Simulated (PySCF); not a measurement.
Cost against size for one kind of job: GIAO PBE0/pcSseg-1 NMR shielding, non-relativistic, gas phase (PySCF); work: shieldings, charges and field gradients. Hardware: an Arm Neoverse N1 with one thread, no GPU (shared host). Times come from a shared host and carry two figures at best. Peak memory is the resident size of the whole Python process, interpreter and libraries included.

| species (SMILES) | atoms | electrons | basis functions | SCF cycles | wall time | peak memory |
| --- | --- | --- | --- | --- | --- | --- |
| C[Si@H](O)S[SiH3] | 13 | 66 | 146 | 12 | 28 s | 0.70 GiB |
| [SiH3]CO[SiH2]S | 13 | 66 | 146 | 12 | 29 s | 0.71 GiB |
| BC[C@H](C)C=C | 17 | 46 | 157 | 14 | 32 s | 0.73 GiB |
| CBC/C=C\C | 17 | 46 | 157 | 13 | 30 s | 0.67 GiB |
| C=C/C=C/OBN | 15 | 52 | 159 | 14 | 34 s | 0.72 GiB |
| [BH3-][NH2+]CC#CC=O | 15 | 52 | 159 | 16 | 36 s | 0.72 GiB |
| COC(=O)C#[C][GeH2][CH2]Cl | 16 | 102 | 219 | 14 | 88 s | 0.93 GiB |
| BC/C(C)=C/C#CB(C)C | 24 | 72 | 240 | 14 | ? | ? |
| C#C[Si@@]([SeH])(CC)N(C)C | 22 | 104 | 249 | 13 | 2.1 min | 1.1 GiB |

Task: Estimate the withheld figures.

Result: `BC/C(C)=C/C#CB(C)C`: 2.0 min, 1.1 GiB.
